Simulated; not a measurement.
Reactions of `CC(F)CO`.

Gas-phase electronic energies from the program, PBE0-D4/def2-TZVP geometries. CCSD(T)/CBS adds triple-zeta CCSD(T) − MP2 to the extrapolated MP2 energy (def2 sets, frozen cores). This one scheme is used for every species. Functionals use def2-TZVPP. B3LYP here is the variant with VWN-RPA as its local correlation; programs differ in this. Open shells (•) are unrestricted, without spin–orbit coupling. For Ge outer-core shells are correlated without core-valence functions, which leaves a few kJ/mol of doubt a bond. Scalar relativity is left out up to krypton. One conformer a species, not always the lowest. Close contacts that the SMILES don't draw, and that count in the energies: O···B 1.75 Å in `BC(F)CO`.

| reaction | ωB97X-V (kcal/mol) | CCSD/CBS(def2) (kcal/mol) | B2PLYP (kcal/mol) | B3LYP-D4 (kcal/mol) | CCSD(T)/CBS(def2) (kcal/mol) |
| --- | --- | --- | --- | --- | --- |
| `CC(F)CO` + `[OH][AlH2]` → `CC(F)[O][AlH2]` + CH₃OH | 5.9 | 7.2 | 6.0 | 5.1 | 7.4 |
| `CC(F)CO` + H₂ → `CC(C)F` + H₂O | -23.2 | -26.2 | -24.8 | -23.8 | -25.4 |
| `CC(F)CO` + `CCCC` → `CCCCCO` + `CCF` | 5.5 | 5.4 | 5.6 | 5.3 | 5.4 |
| `CC(F)CO` → `[CH2]C(C)F`• + `[OH]`• | 101.9 | 99.3 | 98.5 | 97.0 | 102.6 |
| `CC(F)CO` + NH₃ → `NC(F)CO` + CH₄ | -2.3 | -0.5 | -2.2 | -2.6 | -0.7 |
| `CC(F)CO` + `OC(F)F` → `CC(F)OC(F)F` + CH₃OH | 7.6 | 8.6 | 7.8 | 7.6 | 8.7 |
| `CC(F)CO` + BH₃ → `BC(F)CO` + CH₄ | -8.5 | -6.5 | -8.0 | -8.2 | -7.8 |
| `CC(F)CO` + NH₃ → `CC(N)CO` + H–F | 1.0 | -1.0 | 1.1 | 1.2 | -1.6 |
| `CC(F)CO` → `[CH2]` (triplet) + `CC(O)F` | 99.4 | 94.5 | 94.2 | 94.9 | 97.0 |
| `CC(F)CO` + `[SiH3][GeH3]` → `O[CH2][GeH2][SiH3]` + `CCF` | 5.8 | 4.7 | 4.6 | 4.4 | 4.7 |

Largest T1 diagnostic: 0.012, for `[OH][AlH2]`.

Wall times of runs on species here (2 to 18 atoms): PBE0-D4/def2-TZVPP single point (25 runs), 0.05 to 10 s each on 2 to 4 threads, plus one NVIDIA H100 GPU for one of the runs; PBE0-D4/def2-TZVP vibrational analysis (23 runs), 0.15 s to 3.9 min each on 2 to 4 threads. They ran on various AMD EPYC, Arm Neoverse and Intel Xeon processors (where recorded). Some hosts and some GPUs were shared, so the times are rough. The program was a development build.
